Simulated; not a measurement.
Diatomic PtCl, multiplicity 4 (an upper state: multiplicity 2 came lower at PBE0/def2-TZVPP). No spin–orbit coupling.

Constants: fifth-degree fit in 1/R to seven points, most abundant isotopes. Runs in def2 and cc sets follow the lowest solution found near the PBE0 minimum.

Codes used: unnamed code (Gaussian orbitals).  In def2 rows elements past Kr take small-core potentials, without spin–orbit coupling.

Problem. What bond length and harmonic frequency does PBE/def2-TZVPP give?

Solution. r_e = 2.243 Å, ω_e = 320 cm⁻¹.

Problem. What bond length and harmonic frequency does PBE0/def2-TZVPP give?

Solution. r_e = 2.227 Å, ω_e = 336 cm⁻¹.

The program is a code for electronic structure.
